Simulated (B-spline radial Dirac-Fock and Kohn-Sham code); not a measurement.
Electron momentum distribution of Fm³¹⁺: Compton profiles

System: Fm³¹⁺ in the configuration 1s2 2s2 2p6 3s2 3p6 3d10 4s2 4p6 4d10 4f14 5s2 5p6 5d1.

Input of the calculation (task.json; shells as n, l, electrons):

```json
{"items": [{
  "Z": 100,
  "q": 31,
  "cfg": [[1, 0, 2], [2, 0, 2], [2, 1, 6], [3, 0, 2], [3, 1, 6], [3, 2, 10], [4, 0, 2], [4, 1, 6], [4, 2, 10], [4, 3, 14], [5, 0, 2], [5, 1, 6], [5, 2, 1]],
  "A": 257,
  "rrms": 5.8852,
  "do": ["scatter"],
  "s": [0.0, 0.05, 0.1, 0.15, 0.2, 0.25, 0.3, 0.35, 0.4, 0.45, 0.5, 0.6, 0.7, 0.8, 0.9, 1.0, 1.1, 1.2, 1.4, 1.6, 1.8, 2.0, 2.5, 3.0, 3.5, 4.0, 5.0, 6.0],
  "pz": [0, 0.1, 0.15, 0.21, 0.31, 0.45, 0.65, 0.95, 1.4, 2.0, 2.9, 4.3, 6.2, 9.1, 13.0, 19.0, 28.0, 41.0, 59.0, 87.0, 130.0],
  "hv_scatter": [1000, 2000, 5000, 8047.8, 17479.3, 20000, 100000, 1000000]
}]}
```

Run with: `python xray_run.py task.json out`

Method: the impulse approximation on configuration-average Dirac-Fock orbitals. Computed with a radial atomic solver. pz is in atomic units of momentum; subshell profiles are per electron, for a selection of subshells; open shells are spread over both j values by their weights.

```csv
pz,J total,J 4p1/2,J 4d5/2,J 5p3/2,J 5d5/2
0,3.519,0.0619,0.0523,0.126,0.100
0.31,3.511,0.0619,0.0523,0.126,0.100
0.45,3.503,0.0619,0.0523,0.126,0.100
0.65,3.485,0.0619,0.0523,0.126,0.100
0.95,3.446,0.0619,0.0523,0.125,0.100
1.4,3.358,0.0618,0.0523,0.120,0.100
2,3.187,0.0612,0.0522,0.108,0.0980
2.9,2.854,0.0593,0.0520,0.0754,0.0870
4.3,2.358,0.0521,0.0499,0.0284,0.0502
6.2,1.917,0.0360,0.0417,0.0139,0.0132
9.1,1.332,0.0135,0.0216,0.00860,0.00765
13,0.7709,0.00477,0.00540,0.00178,0.00306
19,0.3894,0.00390,0.00232,0.00125,0.000632
28,0.1692,0.000869,0.00153,0.000187,0.000471
41,0.06665,0.000258,0.000345,0.000110,0.000113
59,0.02506,0.000191,3.92e-05,4.98e-05,1.29e-05
87,0.008728,5.97e-05,2.28e-06,8.83e-06,< 1e-6
130,0.002846,1.15e-05,< 1e-6,< 1e-6,< 1e-6
```

J(0) = 3.519. The 5p3/2 subshell gives the largest part, 14 %.

Mean momentum ⟨p⟩ by subshell (a.u.): 1s1/2 132, 2s1/2 46.8, 2p1/2 60.3, 2p3/2 45.6, 3s1/2 22.8, 3p1/2 27.1, 3p3/2 22.7, 3d3/2 27.3, 3d5/2 26.1, 4s1/2 12.4, 4p1/2 14.0, 4p3/2 12.2, 4d3/2 13.8, 4d5/2 13.3, 4f5/2 14.8, 4f7/2 14.6, 5s1/2 7.05, 5p1/2 7.67, 5p3/2 6.98, 5d3/2 7.56, 5d5/2 7.38.
